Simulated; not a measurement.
Calculated with an electronic-structure code (gas phase, PBE0-D4/def2-TZVP geometries, no zero-point term in ΔE). CCSD(T)/CBS is the MP2 limit (def2-TZVPP, def2-QZVPP) plus CCSD(T) − MP2 in def2-TZVPP, frozen cores. Functionals use def2-TZVPP. For Ge outer-core shells are correlated without core-valence functions, which leaves a few kJ/mol of doubt a bond. Scalar relativity is left out up to krypton.

`[CH3][GeH2][C]#N` → `[CH]1=N[CH2][GeH2]1`  (isomerisation)

| level | ΔE (kcal/mol) |
| --- | --- |
| r2SCANh-D4 | 36.3 |
| ωB97M-V | 38.4 |
| PBE0 | 33.6 |
| CCSD(T)/def2-SVP | 41.6 |

Task: What does CCSD(T)/CBS give? (An estimate is asked.)

Result: The calculation gave: +38.9 kcal/mol. The listed levels differ from it by -2.6, -0.5, -5.3, 2.7 kcal/mol.

Largest T1 diagnostic among the species: 0.012.

At CCSD(T), def2-SVP lies +2.7 kcal/mol from the extrapolated value and def2-TZVPP +2.0 kcal/mol. In def2-TZVPP, CCSD(T) changes the Hartree–Fock value by −7.2 kcal/mol (the triples alone add −1.2 kcal/mol) and MP2 changes it by −5.1 kcal/mol.

CCSD(T)/CBS has its own doubt, a few kJ/mol and more with outer-core shells, so smaller differences from it don't rank the levels.

Wall-clock times of runs on species here (9 atoms): PBE0-D4/def2-TZVPP single point (2 runs), 1.9 to 4.7 s each; PBE0-D4/def2-TZVP vibrational analysis (2 runs), 68 s to 4.5 min each. They ran on 2 threads of AMD EPYC 9B45 (where recorded). Some hosts were shared, and the program was a development build.
